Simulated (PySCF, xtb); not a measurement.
B(CCH)(Me)(OMe) (C4H7BO), SMILES C#CB(C)OC. Atoms are numbered in the order given.

```xyz
13

B      0.2012    -0.0838     0.0000
C     -0.2622    -1.5582     0.0000
C     -0.5726    -2.7351     0.0000
H     -0.8593    -3.7714     0.0000
C      1.7461     0.2243     0.0000
H      2.0297     1.2858     0.0000
H      2.2089    -0.2575    -0.8775
H      2.2089    -0.2575     0.8775
O     -0.7922     0.8325     0.0000
C     -0.6431     2.2246     0.0000
H     -1.1380     2.6411    -0.8911
H     -1.1380     2.6411     0.8911
H      0.4104     2.5438     0.0000
```
Charge 0, spin multiplicity 1.

Coordinates come from a PBE0-D3(BJ)/def2-SVP optimisation. This is a generated structure with no PubChem entry under its InChIKey; it may be hypothetical. Other conformers were not sampled.

Calculation: IEF-PCM-B3LYP/def2-SVP in PySCF.

The values are the electrostatic part of the solvation free energy, E(continuum) − E(gas) at the gas-phase geometry, in a cavity of scaled van der Waals radii (PySCF's table); cavitation and dispersion terms are not included. In vacuum the orbital gap is 6.71 eV. The dipole moment in vacuum is 1.52 D.

```
solvent         ε  ΔG(elec) (kcal/mol)  dipole (D)  gap (eV)
----------  -----  -------------------  ----------  --------
water       78.36                 -4.5        1.91      6.86
2-propanol  19.26                 -4.2        1.89      6.85
ethanol     24.85                 -4.3        1.89      6.86
```

For comparison, GFN2-xTB/ALPB(water) (xtb, at the GFN2-xTB geometry, all terms of that model) gives -1.6 kcal/mol.
